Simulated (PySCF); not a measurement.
In(F)3(OH2) (F3H2InO), SMILES O.[F][In]([F])[F] (of its parts, which are bonded in the computed structure), neutral, multiplicity 1.

Coordinates come from a B3LYP-D3(BJ)/def2-SVP optimisation. The geometry has at least one imaginary mode, so it is a saddle point at that level. The structure was generated by enumeration; whether it is a known compound was not checked. The def2 effective core potentials stand for the cores of In; spin–orbit coupling is left out.

All values below come from PySCF with B3LYP-D3(BJ)/def2-SVP.

Frequencies are harmonic and unscaled.

```csv
mode,ν (cm⁻¹),IR (km/mol),moving atoms (share of kinetic energy)
1,55i,0.0,"F 42 %, O 36 %, H 15 %"
2,71,12.3,"F 43 %, O 39 %, H 11 %"
3,114,38.8,"F 87 %, In 11 %"
4,115,18.3,"F 86 %, In 12 %"
5,155,82.8,"F 71 %, In 25 %"
6,310,82.8,H 96 %
7,323,12.8,"O 78 %, In 13 %, H 8 %"
8,562,290.5,"H 75 %, O 17 %, F 8 %"
9,579,10.4,F 98 %
10,599,31.3,"F 65 %, H 22 %, In 10 %"
11,639,78.6,"F 74 %, In 20 %"
12,646,46.9,"H 66 %, F 19 %, In 9 %"
13,1605,79.1,H 93 %
14,3715,70.3,H 96 %
15,3804,158.0,H 93 %
```
